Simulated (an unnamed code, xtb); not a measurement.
Two structures of C2H10GaNSi

Structure X: a singlet given by its coordinates. Structure Y: `[CH3][Ga]([NH2])[CH2][SiH3]`, a singlet. Both are isolated molecules in the gas phase, relaxed with PBE0-D3(BJ)/def2-SVP; the shapes shown needn't be the lowest conformers.

X (Å):

```
atom    x (Å)    y (Å)    z (Å)
   C  -2.2696   2.9645   1.1292
   C  -0.5544   0.9303  -0.9658
  Ga  -0.7645   1.7211   0.8381
   N  -1.4614  -0.0214  -0.2516
  Si   0.7326   0.8567   2.5091
   H  -1.8921   3.9900   1.2691
   H  -2.8427   2.6970   2.0297
   H  -2.9542   2.9757   0.2671
   H   1.2861  -0.4745   2.0812
   H   0.0992   0.6443   3.8527
   H   1.9169   1.7509   2.7338
   H   0.3750   0.4485  -1.2918
   H  -1.0584   1.3963  -1.8218
   H  -2.3852  -0.1205  -0.6640
   H  -1.0632  -0.9440  -0.0992
```

Close contacts (Å): C1–Ga3 1.97, C2–Ga3 1.98, C2–N4 1.50, Ga3–N4 2.17, Ga3–Si5 2.40, C1–H6 1.10, C1–H7 1.10, C1–H8 1.10, C2–H12 1.10, C2–H13 1.10, N4–H14 1.02, N4–H15 1.02, Si5–H9 1.50, Si5–H10 1.50, Si5–H11 1.50.

Y (Å):

```yaml
atoms:
  - { symbol: C, position_ang: [-1.4340, 2.9725, -1.9973] }
  - { symbol: C, position_ang: [-1.4883, 0.6248, 0.5893] }
  - { symbol: Ga, position_ang: [-1.0424, 1.2032, -1.2441] }
  - { symbol: N, position_ang: [-0.2281, -0.0389, -2.2905] }
  - { symbol: Si, position_ang: [-2.8735, -0.6330, 0.6467] }
  - { symbol: H, position_ang: [-2.5132, 3.1831, -1.9332] }
  - { symbol: H, position_ang: [-1.1275, 3.0496, -3.0505] }
  - { symbol: H, position_ang: [-0.9144, 3.7582, -1.4265] }
  - { symbol: H, position_ang: [0.0404, 0.1142, -3.2548] }
  - { symbol: H, position_ang: [-0.0131, -0.9835, -1.9950] }
  - { symbol: H, position_ang: [-0.5912, 0.1754, 1.0487] }
  - { symbol: H, position_ang: [-1.7684, 1.5037, 1.1926] }
  - { symbol: H, position_ang: [-3.2657, -1.0041, 2.0451] }
  - { symbol: H, position_ang: [-4.0979, -0.1051, -0.0384] }
  - { symbol: H, position_ang: [-2.4686, -1.8898, -0.0602] }
```

Runs give these differences E(Y) − E(X): GFN2-xTB −70.1 kJ/mol; HF/STO-3G −115.8 kJ/mol (at GFN2-xTB geometries); r2SCAN-D4/def2-SVP −115.7 kJ/mol (at GFN2-xTB geometries).

Estimate E(Y) − E(X) at the level CCSD(T)/def2-SVP + ΔMP2/def2-TZVPP.

Calculated at CCSD(T)/def2-SVP + ΔMP2/def2-TZVPP: E(Y) − E(X) = −125.5 kJ/mol, so structure Y lies lower.

How the difference moves with the method:

```csv
level,geometry,E(Y) − E(X) (kJ/mol),departure from the last row (kJ/mol),"job, with rough time for the two"
GFN2-xTB,GFN2-xTB,−70.1,+55.4,optimisation
HF/STO-3G,GFN2-xTB,−115.8,+9.7,"single point, 0.8 s"
r2SCAN-D4/def2-SVP,GFN2-xTB,−115.7,+9.8,"single point, 4.9 s"
PBE0-D3(BJ)/def2-SVP,PBE0-D3(BJ)/def2-SVP,−100.5,+25.0,"optimisation, 2.5 min"
HF/def2-SVP,PBE0-D3(BJ)/def2-SVP,−128.8,−3.3,part of the CCSD(T) run
MP2/def2-SVP,PBE0-D3(BJ)/def2-SVP,−124.2,+1.4,part of the CCSD(T) run
CCSD(T)/def2-SVP,PBE0-D3(BJ)/def2-SVP,−112.7,+12.8,single point
CCSD(T)/def2-SVP + ΔMP2/def2-TZVPP,PBE0-D3(BJ)/def2-SVP,−125.5,,"single point, 1.7 min"
```

None of the levels shown reverses the order. The largest departure from CCSD(T)/def2-SVP + ΔMP2/def2-TZVPP is that of GFN2-xTB, 55.4 kJ/mol. The last row adds to CCSD(T) the change of the MP2 difference between the two basis sets, here −12.8 kJ/mol, a large step that makes the value less sure.

With thermal terms from frequencies at re-optimised GFN2-xTB minima (ideal gas, soft modes damped towards free rotors, one conformer each, 298.15 K, 1 atm): on the last row, ΔE + ΔZPE = −131.6, ΔH = −130.6, ΔG = −132.6 kJ/mol.

The correlated steps freeze 17 core orbitals; the filled d shell of Ga is correlated, in a basis made for valence electrons. Run with the unnamed code, xtb 6.7.1; the last row on 2 threads of Intel(R) Xeon(R) Platinum 8488C (Sapphire Rapids) on a shared host.
